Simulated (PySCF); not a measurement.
The PySCF input:
```python
from pyscf import gto, scf, dft, solvent

mol = gto.M(
    atom='''
F    -0.000000   -0.000000   -1.140699
H     0.000000    0.000000    0.000000
F     0.000000    0.000000    1.140699
''',
    basis='6-31g',
    charge=-1,
    spin=0,
    verbose=4,
)

mf = dft.RKS(mol)
mf.xc = 'b3lyp'
mf = mf.PCM()
mf.with_solvent.method = 'COSMO'
mf.with_solvent.eps = 7.4257
mf.kernel()
mf.analyze()
```

### Question
Estimate the nuclear repulsion energy that B3LYP/6-31G, COSMO(tetrahydrofuran) (PySCF) returns for this input.

### Answer
27.1385 Eh

### Question
Predict the number of basis functions from B3LYP/6-31G, COSMO(tetrahydrofuran).

### Answer
20

### Question
Predict the HOMO energy from B3LYP/6-31G, COSMO(tetrahydrofuran).

### Answer
-5.44 eV
